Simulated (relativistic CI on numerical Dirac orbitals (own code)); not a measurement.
Inner-shell lines of Ac69+

These numbers are calculated, not measured: Dirac-Coulomb-Breit CI, separate exchange-only KLI orbitals for each configuration, model QED, unscaled Slater integrals (own radial code, finite nucleus).

Configurations in the expansion (outside the closed core 1s2 2p6 3s2 3p6): 2s2 3d2, 2s 3d2 4p. Levels of other configurations are missing.

The table holds the strongest lines. The upper levels have an inner-shell vacancy. Auger decay, open to those above the ionisation limit, is not computed, and radiative decays to configurations outside the model are missing too. Absolute energies can be off by a few tenths of a per cent, so close lines can change order. LS names give the leading component, which can be well under half, for lower levels too. Brackets number the levels in order of energy.

```csv
E (eV),Upper,Lower,A (s⁻¹),gA (s⁻¹)
20289.0,2s 3d2 4p 3G°_3 [12],2s2 3d2 3F_2 [1],3.21e+14,2.24e+15
20289.9,2s 3d2 4p 5G°_4 [16],2s2 3d2 3F_3 [3],3.04e+14,2.74e+15
20290.7,2s 3d2 4p 3G°_5 [21],2s2 3d2 1G_4 [5],3.18e+14,3.50e+15
20295.8,2s 3d2 4p 3G°_5 [43],2s2 3d2 3F_4 [7],3.19e+14,3.51e+15
20300.4,2s 3d2 4p 3D°_3 [45],2s2 3d2 1D_2 [8],3.23e+14,2.26e+15
20303.6,2s 3d2 4p 3H°_4 [26],2s2 3d2 1G_4 [5],1.75e+14,1.58e+15
20307.4,2s 3d2 4p 3G°_3 [29],2s2 3d2 1G_4 [5],2.97e+14,2.08e+15
20318.2,2s 3d2 4p 3D°_3 [46],2s2 3d2 3F_4 [7],3.19e+14,2.23e+15
20319.6,2s 3d2 4p 3G°_4 [47],2s2 3d2 3F_4 [7],1.81e+14,1.63e+15
20616.9,2s 3d2 4p 3F°_2 [37],2s2 3d2 3F_2 [1],3.46e+14,1.73e+15
20617.6,2s 3d2 4p 3G°_3 [38],2s2 3d2 3F_2 [1],2.50e+14,1.75e+15
20620.2,2s 3d2 4p 3G°_4 [56],2s2 3d2 3F_3 [3],1.99e+14,1.79e+15
20620.6,2s 3d2 4p 3F°_4 [84],2s2 3d2 3F_4 [7],2.39e+14,2.15e+15
20622.9,2s 3d2 4p 3D°_3 [85],2s2 3d2 3F_4 [7],2.84e+14,1.99e+15
20625.2,2s 3d2 4p 1F°_3 [71],2s2 3d2 1G_4 [5],3.38e+14,2.37e+15
20626.6,2s 3d2 4p 3P°_2 [89],2s2 3d2 1D_2 [8],3.02e+14,1.51e+15
20626.7,2s 3d2 4p 1G°_4 [74],2s2 3d2 1G_4 [5],1.76e+14,1.58e+15
20630.0,2s 3d2 4p 3H°_5 [75],2s2 3d2 1G_4 [5],2.81e+14,3.09e+15
20636.4,2s 3d2 4p 3D°_3 [95],2s2 3d2 1D_2 [8],2.22e+14,1.56e+15
20640.3,2s 3d2 4p 3G°_5 [91],2s2 3d2 3F_4 [7],2.82e+14,3.10e+15
```

Run time: the calculation behind this needed 0.15 s of wall time on one thread (processor not recorded).
